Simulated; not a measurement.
Species: Sr+. Configuration: [Kr] 5s1.

Calculated with a radial shooting solver on a logarithmic mesh with Libxc functionals: scalar-relativistic Kohn-Sham, exchange-only LDA, spin-polarised, spherical densities, finite nucleus; open shells are filled with parallel spins first (spin-orbit coupling, left out, can overturn this in heavy ions); Fermi nuclear charge, rms radius 4.224 fm.

Energy parts (Ry):
part                    energy
total              -6344.31548
kinetic             6508.82950
electron-nucleus  -15281.69685
Hartree             2623.73008
exchange            -195.17821

Orbitals (lengths in bohr, moments of r in powers of bohr):
[
 {"orbital": "1s up", "occ.": "1", "eigenvalue (Ry)": "-1169.820", "<r>": "0.03921"},
 {"orbital": "1s down", "occ.": "1", "eigenvalue (Ry)": "-1169.819", "<r>": "0.03921"},
 {"orbital": "2s up", "occ.": "1", "eigenvalue (Ry)": "-158.7103", "<r>": "0.1727"},
 {"orbital": "2s down", "occ.": "1", "eigenvalue (Ry)": "-158.7095", "<r>": "0.1727"},
 {"orbital": "2p up", "occ.": "3", "eigenvalue (Ry)": "-141.1792", "<r>": "0.1505"},
 {"orbital": "2p down", "occ.": "3", "eigenvalue (Ry)": "-141.1786", "<r>": "0.1505"},
 {"orbital": "3s up", "occ.": "1", "eigenvalue (Ry)": "-24.78591", "<r>": "0.4932"},
 {"orbital": "3s down", "occ.": "1", "eigenvalue (Ry)": "-24.78463", "<r>": "0.4932"},
 {"orbital": "3p up", "occ.": "3", "eigenvalue (Ry)": "-19.13072", "<r>": "0.4994"},
 {"orbital": "3p down", "occ.": "3", "eigenvalue (Ry)": "-19.12937", "<r>": "0.4994"},
 {"orbital": "3d up", "occ.": "5", "eigenvalue (Ry)": "-9.76004", "<r>": "0.4990"},
 {"orbital": "3d down", "occ.": "5", "eigenvalue (Ry)": "-9.75857", "<r>": "0.4989"},
 {"orbital": "4s up", "occ.": "1", "eigenvalue (Ry)": "-3.36820", "<r>": "1.358"},
 {"orbital": "4s down", "occ.": "1", "eigenvalue (Ry)": "-3.36197", "<r>": "1.355"},
 {"orbital": "4p up", "occ.": "3", "eigenvalue (Ry)": "-2.04482", "<r>": "1.574"},
 {"orbital": "4p down", "occ.": "3", "eigenvalue (Ry)": "-2.03225", "<r>": "1.560"},
 {"orbital": "5s up", "occ.": "1", "eigenvalue (Ry)": "-0.60805", "<r>": "3.916"},
 {"orbital": "5s down", "occ.": "0", "eigenvalue (Ry)": "-0.47470", "<r>": "3.886"},
 {"orbital": "4d up", "occ.": "0", "eigenvalue (Ry)": "-0.45937", "<r>": "2.983"},
 {"orbital": "5p up", "occ.": "0", "eigenvalue (Ry)": "-0.39307", "<r>": "4.857"},
 {"orbital": "4d down", "occ.": "0", "eigenvalue (Ry)": "-0.38073", "<r>": "2.717"},
 {"orbital": "5p down", "occ.": "0", "eigenvalue (Ry)": "-0.26204", "<r>": "5.322"},
 {"orbital": "6s up", "occ.": "0", "eigenvalue (Ry)": "-0.18959", "<r>": "8.735"},
 {"orbital": "6s down", "occ.": "0", "eigenvalue (Ry)": "-0.14888", "<r>": "10.36"},
 {"orbital": "4f up", "occ.": "0", "eigenvalue (Ry)": "-0.07922", "<r>": "11.76"},
 {"orbital": "4f down", "occ.": "0", "eigenvalue (Ry)": "-0.06298", "<r>": "17.68"}
]

The highest occupied level is 5s up at -8.273 eV. The spin density at the nucleus is 7.317 e/bohr^3 (1s 0.044, 2s 0.007, 3s -0.016, 4s -0.213, 5s 7.496). Summed over all electrons, <r^2> = 44.02 bohr^2, which gives a Langevin (diamagnetic) susceptibility term of -34.9 x 10^-6 cm^3/mol. Spin moment in Bohr magnetons: 1. The density falls to 0.001 e/bohr^3 at r = 4.49 bohr. The electron density at the nucleus is 6.169e+04 e/bohr^3 (large components only).

Cost: the run behind this needed 7.7 s of wall time on one thread (processor not recorded).
